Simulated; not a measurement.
Results of a calculation; reference values are marked as such.
Species: the nobelium ion No93+. Configuration: 2s2 2p5 3d2 (not the ground configuration). Level of theory: scalar-relativistic Kohn-Sham, PBE, spin-unpolarised, spherical densities, point nucleus (a radial shooting solver on a logarithmic mesh with Libxc functionals).

Normalised radial functions P(r) = r R(r), r in bohr:

r             2p      3d
0.001257  0.0893  0.0004
0.001731  0.1464  0.0010
0.002365  0.2362  0.0021
0.00323   0.3786  0.0048
0.004413  0.6002  0.0108
0.006029  0.9358  0.0240
0.008237  1.4234  0.0528
0.01125   2.0881  0.1139
0.0155    2.9317  0.2426
0.02117   3.7897  0.4849
0.02892   4.4240  0.9095
0.03951   4.4886  1.5624
0.05398   3.7599  2.3788
0.07375   2.4248  3.0702
0.1007    1.0944  3.1604
0.1387    0.2911  2.3567
0.1895    0.0406  1.1485
0.259     0.0023  0.3112
0.3538    0.0000  0.0377

2p: eigenvalue -34461 eV, 0 radial nodes, <r> = 0.0450 bohr, 90 % of the charge inside 0.0736 bohr. 3d: eigenvalue -13794.4 eV, 0 radial nodes, <r> = 0.105 bohr, 90 % of the charge inside 0.160 bohr.

The run behind this took 0.05 s on one thread (processor not recorded).
